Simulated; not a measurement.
Input:

Input:
```yaml
crystal:
  periodic: [false, false, false]
  atoms:
    - {symbol: Se, position_ang: [-0.00000000, -0.00000000, -0.04214025]}
    - {symbol: H, position_ang: [0.00000000, 0.00000000, 1.43276842]}
basis:
  gaussian:
    orbitals: aug-cc-pVDZ
magnetization: {spin_polarized: true, initial_magnetization: 1}
correlation: {method: ccsd_t, electrons: outside_noble_gas}
output: {forces: true}
```

Task: What final total energy does it print?

Result: -2400.50879 Eh (CCSD(T)/aug-cc-pVDZ). The basis has 45 functions.
